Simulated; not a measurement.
Born–Oppenheimer molecular dynamics of CH₆GeO₂Si (11 atoms, charge 0, multiplicity 1). It starts at the highest image of a converged band. Of that band: Neighbouring images differ by up to 1.4 eV, so the band resolves the path poorly. A vibrational analysis at the climbing image gives one clearly imaginary mode, 1294i cm⁻¹: a first-order saddle point.

These are results of RKS PBE/def2-SVP, not measurements.

```yaml
ensemble: NVE (velocity Verlet)
time_step: 0.5 fs
steps_asked: 200
starting_velocities_drawn_for: 300 K
seed: 6798
```

Frames 0.5 fs apart, positions in Å, forces in eV/Å.

Velocities at 35.0 fs (Å/ps):

```
C 12.71 -3.24 -1.84
O 4.67 -7.07 3.14
Si -2.42 1.55 2.27
Ge -0.12 -0.30 0.86
O -7.82 0.88 -3.75
H -4.45 23.22 -11.03
H 20.62 -2.65 -1.07
H -33.70 39.95 -65.27
H -18.70 44.70 25.97
H 5.33 0.18 -11.25
H 5.72 9.46 -31.08
```

```xyz
11
Properties=species:S:1:pos:R:3:forces:R:3 time_fs=35.0 energy_less_start_eV=-0.560 T=781
C -1.150 0.683 -0.029 -0.10 -0.06 1.56
O -0.546 0.257 1.279 -3.53 1.31 -0.05
Si 0.559 -0.866 1.223 5.04 -1.61 -0.93
Ge 1.118 -0.325 -1.072 0.82 -0.59 0.64
O -0.209 0.924 -0.967 -0.59 0.73 -0.84
H -1.956 -0.072 -0.223 0.26 -0.07 -0.48
H -1.631 1.595 0.321 -0.41 0.84 -0.34
H 1.118 -2.181 0.856 -1.55 -1.93 0.41
H 1.534 -0.707 2.321 0.09 0.73 0.49
H 2.508 0.360 -1.232 -0.23 0.16 -0.60
H 0.742 -1.423 -2.157 0.19 0.48 0.14
11
Properties=species:S:1:pos:R:3:forces:R:3 time_fs=35.5 energy_less_start_eV=-0.541 T=766
C -1.144 0.681 -0.030 -0.34 0.09 1.66
O -0.544 0.253 1.280 -3.70 1.45 -0.14
Si 0.558 -0.866 1.224 5.15 -1.52 -0.74
Ge 1.118 -0.325 -1.072 0.87 -0.54 0.51
O -0.213 0.924 -0.969 -0.34 0.68 -0.95
H -1.958 -0.061 -0.229 0.25 -0.17 -0.45
H -1.621 1.595 0.320 -0.43 0.86 -0.30
H 1.099 -2.164 0.824 -1.44 -2.13 0.44
H 1.525 -0.684 2.335 0.04 0.60 0.35
H 2.510 0.360 -1.239 -0.26 0.16 -0.59
H 0.745 -1.418 -2.172 0.20 0.52 0.22
11
Properties=species:S:1:pos:R:3:forces:R:3 time_fs=36.0 energy_less_start_eV=-0.535 T=760
C -1.138 0.680 -0.031 -0.61 0.28 1.76
O -0.542 0.250 1.282 -3.84 1.57 -0.24
Si 0.558 -0.865 1.225 5.25 -1.46 -0.54
Ge 1.118 -0.326 -1.071 0.92 -0.47 0.38
O -0.217 0.925 -0.971 -0.07 0.62 -1.05
H -1.959 -0.050 -0.236 0.23 -0.25 -0.40
H -1.613 1.597 0.319 -0.42 0.83 -0.27
H 1.077 -2.151 0.793 -1.35 -2.26 0.47
H 1.516 -0.659 2.349 -0.01 0.46 0.20
H 2.512 0.361 -1.246 -0.29 0.15 -0.58
H 0.749 -1.412 -2.187 0.20 0.54 0.29
11
Properties=species:S:1:pos:R:3:forces:R:3 time_fs=36.5 energy_less_start_eV=-0.542 T=766
C -1.132 0.678 -0.031 -0.91 0.50 1.86
O -0.541 0.247 1.283 -3.95 1.67 -0.34
Si 0.558 -0.865 1.226 5.33 -1.43 -0.36
Ge 1.118 -0.326 -1.071 0.96 -0.40 0.26
O -0.221 0.925 -0.973 0.20 0.56 -1.15
H -1.960 -0.039 -0.244 0.21 -0.33 -0.35
H -1.605 1.601 0.316 -0.39 0.73 -0.25
H 1.052 -2.144 0.763 -1.28 -2.31 0.52
H 1.507 -0.634 2.364 -0.06 0.31 0.04
H 2.513 0.362 -1.256 -0.31 0.14 -0.57
H 0.753 -1.404 -2.201 0.20 0.55 0.34
11
Properties=species:S:1:pos:R:3:forces:R:3 time_fs=37.0 energy_less_start_eV=-0.562 T=784
C -1.126 0.677 -0.030 -1.23 0.75 1.96
O -0.541 0.244 1.285 -4.03 1.75 -0.44
Si 0.558 -0.864 1.227 5.40 -1.45 -0.21
Ge 1.118 -0.326 -1.071 1.00 -0.31 0.14
O -0.225 0.926 -0.976 0.47 0.50 -1.24
H -1.960 -0.029 -0.253 0.20 -0.39 -0.29
H -1.598 1.606 0.313 -0.34 0.60 -0.24
H 1.023 -2.142 0.734 -1.23 -2.28 0.59
H 1.497 -0.607 2.379 -0.11 0.15 -0.12
H 2.514 0.363 -1.266 -0.33 0.14 -0.55
H 0.757 -1.395 -2.215 0.19 0.54 0.39
11
Properties=species:S:1:pos:R:3:forces:R:3 time_fs=37.5 energy_less_start_eV=-0.595 T=812
C -1.120 0.676 -0.030 -1.55 0.99 2.04
O -0.541 0.242 1.286 -4.06 1.81 -0.53
Si 0.559 -0.864 1.228 5.44 -1.51 -0.10
Ge 1.118 -0.326 -1.070 1.04 -0.22 0.04
O -0.229 0.927 -0.978 0.73 0.43 -1.31
H -1.960 -0.021 -0.263 0.20 -0.43 -0.22
H -1.592 1.613 0.310 -0.28 0.43 -0.24
H 0.992 -2.146 0.707 -1.21 -2.16 0.68
H 1.488 -0.580 2.394 -0.14 0.00 -0.28
H 2.513 0.365 -1.278 -0.35 0.13 -0.52
H 0.762 -1.384 -2.227 0.18 0.52 0.43
11
Properties=species:S:1:pos:R:3:forces:R:3 time_fs=38.0 energy_less_start_eV=-0.639 T=849
C -1.115 0.674 -0.029 -1.86 1.23 2.10
O -0.542 0.240 1.288 -4.06 1.84 -0.62
Si 0.560 -0.864 1.228 5.44 -1.60 -0.05
Ge 1.118 -0.326 -1.069 1.07 -0.12 -0.04
O -0.233 0.928 -0.981 0.99 0.36 -1.37
H -1.959 -0.013 -0.273 0.20 -0.46 -0.14
H -1.587 1.621 0.306 -0.22 0.25 -0.23
H 0.958 -2.155 0.681 -1.19 -1.97 0.80
H 1.478 -0.554 2.408 -0.17 -0.15 -0.41
H 2.512 0.367 -1.291 -0.36 0.13 -0.49
H 0.768 -1.373 -2.239 0.16 0.49 0.45
11
Properties=species:S:1:pos:R:3:forces:R:3 time_fs=38.5 energy_less_start_eV=-0.691 T=894
C -1.109 0.674 -0.027 -2.17 1.44 2.12
O -0.544 0.238 1.289 -4.01 1.85 -0.70
Si 0.562 -0.864 1.229 5.40 -1.72 -0.05
Ge 1.118 -0.327 -1.069 1.10 -0.01 -0.11
O -0.237 0.929 -0.984 1.23 0.29 -1.41
H -1.958 -0.006 -0.283 0.21 -0.47 -0.06
H -1.582 1.630 0.301 -0.16 0.07 -0.22
H 0.920 -2.169 0.658 -1.19 -1.71 0.94
H 1.468 -0.527 2.421 -0.19 -0.30 -0.53
H 2.510 0.369 -1.305 -0.37 0.13 -0.46
H 0.773 -1.360 -2.249 0.14 0.44 0.46
11
Properties=species:S:1:pos:R:3:forces:R:3 time_fs=39.0 energy_less_start_eV=-0.748 T=943
C -1.105 0.673 -0.025 -2.44 1.62 2.11
O -0.546 0.236 1.290 -3.92 1.83 -0.77
Si 0.564 -0.864 1.230 5.30 -1.85 -0.10
Ge 1.119 -0.327 -1.069 1.12 0.10 -0.16
O -0.240 0.930 -0.987 1.44 0.21 -1.42
H -1.956 -0.001 -0.294 0.22 -0.47 0.03
H -1.577 1.638 0.296 -0.11 -0.10 -0.21
H 0.880 -2.187 0.636 -1.17 -1.41 1.10
H 1.457 -0.501 2.433 -0.19 -0.44 -0.63
H 2.506 0.372 -1.321 -0.37 0.12 -0.42
H 0.780 -1.346 -2.258 0.12 0.38 0.46
11
Properties=species:S:1:pos:R:3:forces:R:3 time_fs=39.5 energy_less_start_eV=-0.808 T=994
C -1.101 0.673 -0.023 -2.68 1.76 2.05
O -0.548 0.235 1.291 -3.79 1.78 -0.83
Si 0.567 -0.865 1.231 5.14 -1.97 -0.19
Ge 1.119 -0.327 -1.068 1.13 0.21 -0.20
O -0.243 0.931 -0.991 1.64 0.13 -1.41
H -1.954 0.004 -0.305 0.23 -0.45 0.12
H -1.573 1.647 0.290 -0.07 -0.25 -0.18
H 0.838 -2.208 0.617 -1.14 -1.08 1.26
H 1.446 -0.477 2.443 -0.18 -0.57 -0.70
H 2.502 0.375 -1.337 -0.37 0.12 -0.38
H 0.786 -1.331 -2.266 0.09 0.31 0.45
11
Properties=species:S:1:pos:R:3:forces:R:3 time_fs=40.0 energy_less_start_eV=-0.868 T=1046
C -1.097 0.673 -0.020 -2.87 1.86 1.96
O -0.552 0.234 1.292 -3.62 1.71 -0.89
Si 0.570 -0.865 1.232 4.92 -2.08 -0.31
Ge 1.119 -0.327 -1.068 1.14 0.32 -0.22
O -0.246 0.932 -0.994 1.80 0.05 -1.37
H -1.951 0.007 -0.315 0.25 -0.42 0.21
H -1.569 1.655 0.284 -0.04 -0.37 -0.15
H 0.792 -2.232 0.601 -1.10 -0.74 1.41
H 1.434 -0.453 2.451 -0.16 -0.68 -0.75
H 2.498 0.378 -1.354 -0.36 0.12 -0.33
H 0.793 -1.316 -2.273 0.05 0.23 0.43
11
Properties=species:S:1:pos:R:3:forces:R:3 time_fs=40.5 energy_less_start_eV=-0.928 T=1097
C -1.094 0.673 -0.017 -3.02 1.91 1.82
O -0.555 0.233 1.292 -3.41 1.62 -0.93
Si 0.574 -0.866 1.233 4.63 -2.15 -0.44
Ge 1.119 -0.327 -1.067 1.14 0.44 -0.22
O -0.249 0.933 -0.998 1.94 -0.03 -1.30
H -1.948 0.009 -0.325 0.26 -0.39 0.30
H -1.565 1.662 0.278 -0.04 -0.46 -0.10
H 0.744 -2.257 0.589 -1.03 -0.41 1.54
H 1.422 -0.432 2.458 -0.13 -0.78 -0.77
H 2.492 0.382 -1.372 -0.35 0.12 -0.28
H 0.799 -1.300 -2.279 0.02 0.14 0.39
```

Of the whole run (100 fs, mean temperature of the second half 1197 K): The conserved energy stayed within 0.12 meV per atom of its start (net change -0.017 meV per atom), so the integration is sound. The system heated up, since it started high on the potential surface and ran downhill. A run of 0.1 ps of so small a system gives no equilibrium averages. The orbitals stay closed-shell, which can raise the energy where a bond breaks towards radicals; this wasn't checked here.

Time of the run: 2.9 min on 2 threads of AMD EPYC 9R45 96-Core Processor (Zen 5), on a shared host, peak memory 0.19 GiB.
